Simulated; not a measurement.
Values are calculated unless marked as measured or tabulated.
Species: Mn+. Configuration: [Ar] 3d4.75 4s1 4f0.25 (fractional occupations, a model configuration). Code: a radial shooting solver on a logarithmic mesh with Libxc functionals. Model: scalar-relativistic Kohn-Sham, PBEsol, spin-polarised, spherical densities, finite nucleus; open shells are filled with parallel spins first; Fermi nuclear charge, rms radius 3.7057 fm.

Unscreened Slater integrals over Kohn-Sham orbitals (cm^-1). They are taken over the spin-up orbitals. Empty in this configuration: 4p.

integral,value
"F0(4f,4f)",17002
"F2(4f,4f)",9706.0
"F4(4f,4f)",6562.5
"F6(4f,4f)",4889.1
"F0(4f,4s)",21003
"G3(4f,4s)",310.82
"F0(4f,3d)",21029
"F2(4f,3d)",504.61
"F4(4f,3d)",61.845
"G1(4f,3d)",35.717
"G3(4f,3d)",19.949
"G5(4f,3d)",13.540
"F0(4f,3p)",21031
"F2(4f,3p)",291.61
"G2(4f,3p)",3.8960
"G4(4f,3p)",2.4767
"F0(4f,4p)",20959
"F2(4f,4p)",3234.3
"G2(4f,4p)",887.73
"G4(4f,4p)",574.21
"F0(4s,4s)",74686
"F0(4s,3d)",93174
"G2(4s,3d)",12680
"F0(4s,3p)",95684
"G1(4s,3p)",6296.3
"F0(4s,4p)",66683
"G1(4s,4p)",43404
"F0(3d,3d)",179410
"F2(3d,3d)",82011
"F4(3d,3d)",50829
"F0(3d,3p)",197140
"F2(3d,3p)",92291
"G1(3d,3p)",114620
"G3(3d,3p)",69107
"F0(3d,4p)",78214
"F2(3d,4p)",18281
"G1(3d,4p)",8353.4
"G3(3d,4p)",6845.9
"F0(3p,3p)",220150
"F2(3p,3p)",110030
"F0(3p,4p)",79802
"F2(3p,4p)",14379
"G0(3p,4p)",3628.9
"G2(3p,4p)",4148.8
"F0(4p,4p)",61012
"F2(4p,4p)",32143

Derived for the open shells (J is the average intra-shell exchange parameter used in DFT+U). 3d: Racah B = F2/49 - 5 F4/441 = 1097 cm^-1, C = 35 F4/441 = 4034 cm^-1, C/B = 3.68, F4/F2 = 0.620, J = (F2 + F4)/14 = 9489 cm^-1. 4f: F4/F2 = 0.676, F6/F2 = 0.504, J = (286 F2 + 195 F4 + 250 F6)/6435 = 820.2 cm^-1.

Cost: the calculation behind this took 0.24 s of wall time on one thread (processor not recorded).
